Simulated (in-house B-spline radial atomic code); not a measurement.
Atomic self-consistent-field run: the einsteinium ion Es⁷⁺. Computed with an all-electron radial atomic-structure program (B-spline basis): scalar-relativistic (X2C) CAM-B3LYP, spin-polarised, spherical fractional occupations, Fermi nucleus of rms radius 5.85048 fm.

Command:
```bash
python run_scf.py task.json out
```
Settings (nuclear radius in fm, mass in u):
```
Z                99
configuration    [Rn] 5f6
hamiltonian      x2c
method           camb3lyp
spin_polarised   True
nucleus          fermi
rms_radius       5.85048
atomic_mass      252.08298
speed_of_light   137.035999084
```

Output (hartree, bohr):
```
 radial grid: 67 intervals, B-splines of order 8, outer radius 24.9351 bohr

 iter        energy (Eh)    residual
    1      -33804.710806    1.94e+00
    2      -33823.440988    6.53e-01
    3      -33830.812495    1.94e-01
    4      -33831.263580    6.36e-02
    5      -33831.305805    1.82e-02
    6      -33831.311693    4.26e-03
    7      -33831.312014    9.79e-04
    8      -33831.312029    7.91e-05
    9      -33831.312029    4.34e-06
   10      -33831.312029    2.27e-07

 total energy                    -33831.31203
 kinetic                           43313.7922
 electron-nucleus                 -88755.1525
 Hartree                           12166.7762
 exact exchange                     -111.3555
 exchange-correlation               -445.3725

 orbital      occ     eigenvalue          <r>       <r^2>       <1/r>       r_max
 1s up      1.000     -5093.8149    0.0112077 0.000184514     166.908    0.005947
 1s down    1.000     -5093.8151    0.0112077 0.000184514     166.908    0.005947
 2s up      1.000      -984.4312    0.0500268  0.00304388     40.4559     0.04272
 2s down    1.000      -984.4297    0.0500266  0.00304384     40.4561     0.04272
 2p up      3.000      -804.3230    0.0477501  0.00281788      27.419     0.03656
 2p down    3.000      -804.3214    0.0477497  0.00281783     27.4192     0.03656
 3s up      1.000      -258.1317     0.131419   0.0199432     14.0526      0.1224
 3s down    1.000      -258.0868      0.13141   0.0199404     14.0542      0.1224
 3p up      3.000      -208.6597     0.136727   0.0218272     10.6684      0.1262
 3p down    3.000      -208.6107     0.136716   0.0218239     10.6695      0.1262
 3d up      5.000      -166.8493     0.126132   0.0185969     9.49495       0.104
 3d down    5.000      -166.8051     0.126115    0.018592     9.49618       0.104
 4s up      1.000       -71.9107     0.283849   0.0911342     5.87841      0.2719
 4s down    1.000       -71.8829     0.283882   0.0911485     5.87654      0.2719
 4p up      3.000       -55.6448     0.307247    0.107377     4.71916      0.2924
 4p down    3.000       -55.6208     0.307238    0.107357     4.71844      0.2924
 4d up      5.000       -39.8646     0.319527    0.117477     4.16534      0.2964
 4d down    5.000       -39.8371     0.319442    0.117385     4.16538      0.2964
 5s up      1.000       -19.8094     0.578364    0.373941     2.60983      0.5546
 5s down    1.000       -19.6684     0.576727    0.371878      2.6209      0.5536
 5p up      3.000       -14.5395     0.649172    0.472711     2.14017       0.616
 5p down    3.000       -14.3596     0.647218     0.47002     2.14924      0.6145
 4f up      7.000       -24.3426     0.309992    0.111652      3.8062      0.2536
 4f down    7.000       -24.2915         0.31    0.111615     3.80519      0.2538
 5d up      5.000        -9.1150     0.747104    0.631874      1.7862      0.6886
 5d down    5.000        -8.8873     0.745395    0.629457     1.79245      0.6864
 6s up      1.000        -5.9121      1.19577     1.58917     1.15696       1.128
 6s down    1.000        -5.7738      1.20663     1.61791     1.14153       1.133
 6p up      3.000        -4.3937      1.40149     2.18547    0.940196       1.309
 6p down    3.000        -4.2943       1.4191     2.23944     0.92387        1.32
 5f up      6.000        -4.0831     0.959493     1.06939     1.34681      0.8127
```

Cost of the run: 6.1 s on 1 thread of Arm Neoverse N1, with other jobs on the host.

Caution: exact exchange at fractional occupations of open shells leaves self-interaction of up to several eV.

One-electron X2C: radii and densities carry no picture-change correction, so inner-shell <1/r> comes out high (for 1s by about 2 % at Z = 33, 5 % at 54, 10 % at 75, 30 % at 118) and <r> low.
